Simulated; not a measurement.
Results of a calculation; reference values are marked as such.
Hs, configuration [Rn] 5f14 6d6 7s2.

Level of theory: scalar-relativistic Kohn-Sham, LDA (Slater exchange, VWN5 correlation), spin-polarised, spherical densities, finite nucleus; open shells are filled with parallel spins first (spin-orbit coupling, left out, can overturn this in heavy ions); Fermi nuclear charge, rms radius 5.97 fm (estimated from 0.836 A^(1/3) + 0.57 fm) (a radial shooting solver on a logarithmic mesh with Libxc functionals).

Energy parts (Ry):
| part | energy |
|---|---|
| total | -85010.4165 |
| kinetic | 109130.1196 |
| electron-nucleus | -223578.9877 |
| Hartree | 30671.8546 |
| exchange-correlation | -1233.4030 |

Orbitals (lengths in bohr, moments of r in powers of bohr):
| orbital | occ. | eigenvalue (Ry) | <r> |
|---|---|---|---|
| 1s up | 1 | -12788.76 | 0.01052 |
| 1s down | 1 | -12788.76 | 0.01052 |
| 2s up | 1 | -2557.193 | 0.04411 |
| 2s down | 1 | -2557.186 | 0.04411 |
| 2p up | 3 | -1971.435 | 0.04360 |
| 2p down | 3 | -1971.428 | 0.04359 |
| 3s up | 1 | -677.8668 | 0.1147 |
| 3s down | 1 | -677.8635 | 0.1147 |
| 3p up | 3 | -520.6730 | 0.1232 |
| 3p down | 3 | -520.6696 | 0.1232 |
| 3d up | 5 | -417.4104 | 0.1133 |
| 3d down | 5 | -417.4052 | 0.1133 |
| 4s up | 1 | -189.0772 | 0.2451 |
| 4s down | 1 | -189.0712 | 0.2451 |
| 4p up | 3 | -138.1156 | 0.2722 |
| 4p down | 3 | -138.1097 | 0.2722 |
| 4d up | 5 | -98.80759 | 0.2809 |
| 4d down | 5 | -98.80079 | 0.2809 |
| 4f up | 7 | -61.15995 | 0.2680 |
| 4f down | 7 | -61.15355 | 0.2680 |
| 5s up | 1 | -46.88997 | 0.4871 |
| 5s down | 1 | -46.87679 | 0.4871 |
| 5p up | 3 | -30.07010 | 0.5600 |
| 5p down | 3 | -30.05757 | 0.5600 |
| 5d up | 5 | -16.02511 | 0.6370 |
| 5d down | 5 | -16.01089 | 0.6367 |
| 5f up | 7 | -3.16791 | 0.8037 |
| 5f down | 7 | -3.13584 | 0.7998 |
| 6s up | 1 | -7.73551 | 1.027 |
| 6s down | 1 | -7.67189 | 1.023 |
| 6p up | 3 | -3.52798 | 1.297 |
| 6p down | 3 | -3.41621 | 1.289 |
| 6d up | 5 | -0.44938 | 2.061 |
| 6d down | 1 | -0.31402 | 2.139 |
| 7s up | 1 | -0.62455 | 2.735 |
| 7s down | 1 | -0.51795 | 2.850 |
| 7p up | 0 | -0.10303 | 4.567 |
| 7p down | 0 | -0.06755 | 5.089 |

The highest occupied level is 6d down at -4.272 eV. The density falls to 0.001 e/bohr^3 at r = 4.61 bohr. Summed over all electrons, <r^2> = 82.82 bohr^2, which gives a Langevin (diamagnetic) susceptibility term of -65.6 x 10^-6 cm^3/mol. Spin moment in Bohr magnetons: 4. The spin density at the nucleus is 9.6 e/bohr^3 (1s -0.8, 2s -5.3, 3s 1.6, 4s 2.1, 5s -0.1, 6s -96.2, 7s 108.4).

Timing: the run behind this needed 0.29 s of wall time on one thread (processor not recorded).
